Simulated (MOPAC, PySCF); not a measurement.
[Hf(OCH3)4], neutral singlet in the gas phase. 

Cartesian coordinates (Å):
```xyz
21

Hf    -0.6435    -0.4214     0.2597
O     -1.4350     1.2646    -0.3101
C     -1.9950     2.4684    -0.7322
H     -3.0958     2.3726    -0.8837
H     -1.5505     2.8064    -1.6976
H     -1.8277     3.2780     0.0165
O     -1.4818    -1.8934    -0.7012
C     -2.0369    -2.9716    -1.3865
H     -2.2156    -3.8368    -0.7055
H     -1.3655    -3.3213    -2.2056
H     -3.0153    -2.6984    -1.8469
O      1.2650    -0.4038    -0.1244
C      2.6351    -0.3633    -0.3731
H      3.2202    -0.6597     0.5290
H      2.9643     0.6613    -0.6660
H      2.9172    -1.0564    -1.2002
O     -0.9111    -0.6582     2.1741
C     -1.1020    -0.8189     3.5448
H     -0.7439     0.0725     4.1115
H     -0.5481    -1.7070     3.9299
H     -2.1803    -0.9625     3.7903
```
Charge 0, multiplicity 1.

All levels are single points at this geometry (BP86-D3(BJ)/def2-SVP); Pople sets use spherical d functions. Orbital energies aren't observables, and empty levels follow the basis.

TPSSh-D3(BJ)/def2-TZVP in PySCF gives dipole (D) = 0.06.

Estimate the dipole (D) from each of these levels: B3LYP/LANL2DZ in PySCF; BP86/6-31G* (LANL2DZ on Hf) in PySCF; PBE/6-31G* (LANL2DZ on Hf) in PySCF; HF/6-31G* (LANL2DZ on Hf) in PySCF; PM7 in MOPAC.


```
level                                 dipole (D)
------------------------------------  ----------
B3LYP/LANL2DZ in PySCF                      0.08
BP86/6-31G* (LANL2DZ on Hf) in PySCF        0.07
PBE/6-31G* (LANL2DZ on Hf) in PySCF         0.07
HF/6-31G* (LANL2DZ on Hf) in PySCF          0.06
PM7 in MOPAC                                0.12
```
